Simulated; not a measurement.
Breaking the C2–H3 bond in C2H6Si (SMILES C[Si]C) (multiplicity 1 held, fragments rigid). Energies count from the point at 1.100 Å.
Geometry at that point (charge 0, multiplicity 1):
```xyz
9

Si     0.2150    -0.1003     0.7165
C      0.5319     1.3337    -0.4970
H     -0.4013     1.9155    -0.5328
H      0.7306     1.0042    -1.5213
H      1.3226     2.0111    -0.1729
C     -0.8153    -1.2015    -0.4475
H     -0.0971    -1.6831    -1.1278
H     -1.5109    -0.6402    -1.0788
H     -1.3537    -1.9966     0.0694
```

Restricted levels (R-, RO-) in cc, def2 and unpolarised 6-31G sets keep to the state of the molecule at rest. Unrestricted levels (U-) break spin symmetry where that is lower. Of the coupled-cluster curves, these end over 12 kcal/mol above U-CCSD(T), on another limit or by the restricted method's failure: R-CCSD/cc-pV(D+d)Z. Levels need not reach the same state.

Cores are frozen in the correlated methods.

The values were computed with an electronic-structure code. Each number belongs to the level named beside it.

Energies in eV.

```csv
R (Å),R-MP2/cc-pV(D+d)Z,U-MP2/cc-pV(D+d)Z,U-SCS-MP2/cc-pV(D+d)Z,R-CCSD/cc-pV(D+d)Z,R-CCSD(T)/cc-pV(D+d)Z
0.880,1.40,1.40,1.41,1.41,1.42
0.990,0.30,0.30,0.31,0.31,0.31
1.100,0.00,0.00,0.00,0.00,0.00
1.210,0.13,0.13,0.12,0.12,0.12
1.320,0.49,0.49,0.47,0.46,0.45
1.485,1.21,1.21,1.18,1.15,1.12
1.650,1.97,2.07,2.05,1.87,1.82
1.925,3.15,3.46,3.48,2.93,2.83
2.201,4.11,…,4.03,3.72,3.53
2.531,4.96,4.24,4.28,4.34,3.98
2.971,5.65,4.33,4.37,4.77,4.09
3.521,5.98,…,4.40,4.98,3.87
```

Q: Fill in the missing entries.

A: 
- 2.201, U-MP2/cc-pV(D+d)Z: 4.00
- 3.521, U-MP2/cc-pV(D+d)Z: 4.36

Doubts at one or more of the structures used: a restricted determinant that unrestricted orbitals would lower (R-MP2/cc-pV(D+d)Z, R-CCSD/cc-pV(D+d)Z, R-CCSD(T)/cc-pV(D+d)Z); a spin-contaminated determinant (U-MP2/cc-pV(D+d)Z, U-SCS-MP2/cc-pV(D+d)Z); other coupled-cluster roots lie near (R-CCSD/cc-pV(D+d)Z, R-CCSD(T)/cc-pV(D+d)Z); T1 above 0.05 (R-CCSD/cc-pV(D+d)Z, R-CCSD(T)/cc-pV(D+d)Z).
